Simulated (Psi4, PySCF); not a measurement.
Input for PySCF:
```python
from pyscf import gto, scf

mol = gto.Mole()
mol.atom = '''
    C     1.17486600   -0.47772752    0.64346424
    C     0.78808183    0.81384632    0.85974479
    C    -0.27270495    1.14091680   -0.16480281
    C    -1.32582170    0.24940099    0.45008430
    C    -0.93903754   -1.04217285    0.23380375
    C     0.36763190   -0.99733600   -0.52286403
    C     0.18725884    0.28323646   -1.35653456
    H     1.88225086   -1.06032231    1.20773834
    H     1.12040016    1.48369710    1.63374723
    H    -0.52038085    2.18306297   -0.32266910
    H    -2.18604264    0.60082512    0.99298053
    H    -1.42419194   -1.94319429    0.56697164
    H     0.70397232   -1.90537355   -1.00729843
    H    -0.57381316    0.18453533   -2.12817486
    H     1.11615896    0.63578433   -1.80066947
'''
mol.basis = '6-31g**'
mol.charge = 1
mol.spin = 1
mol.verbose = 4
mol.build()

mf = scf.UHF(mol)
mf.kernel()
```

### Question
Convert this to an input for Psi4.

### Answer
One answer among several that fit: 
```
memory 2 GB

molecule mol {
1 2
  C     1.174866   -0.477728    0.643464
  C     0.788082    0.813846    0.859745
  C    -0.272705    1.140917   -0.164803
  C    -1.325822    0.249401    0.450084
  C    -0.939038   -1.042173    0.233804
  C     0.367632   -0.997336   -0.522864
  C     0.187259    0.283236   -1.356535
  H     1.882251   -1.060322    1.207738
  H     1.120400    1.483697    1.633747
  H    -0.520381    2.183063   -0.322669
  H    -2.186043    0.600825    0.992981
  H    -1.424192   -1.943194    0.566972
  H     0.703972   -1.905374   -1.007298
  H    -0.573813    0.184535   -2.128175
  H     1.116159    0.635784   -1.800669
}

set basis 6-31g**
set reference uhf
set scf_type pk
set puream true
set d_convergence 1e-8

energy('scf')
print_variables()
```

Both were run: PySCF gave -269.408091 Eh and Psi4 -269.408091 Eh, 0.000 mEh apart.
